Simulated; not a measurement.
Results of a calculation; reference values are marked as such.
Ionisation of the astatine ion At+, [Hg] 6p4, to At2+, [Hg] 6p3, under several functionals. Scalar-relativistic Kohn-Sham, spin-polarised, spherical densities, point nucleus; open shells are filled with parallel spins first (spin-orbit coupling, left out, can overturn this in heavy ions); a radial shooting solver on a logarithmic mesh with Libxc functionals. Known Delta-SCF values: exchange-only B88 16.407 eV. What does exchange-only PBE give, and what is its highest occupied eigenvalue?

Answer. 16.463 eV by Delta-SCF; the 6p eigenvalue is -12.591 eV. NIST: 17.88 eV (semi-empirical).

Run times: 14 timed runs behind this took 0.41 to 0.44 s of wall time each (median 0.43 s), on one thread (processor not recorded).
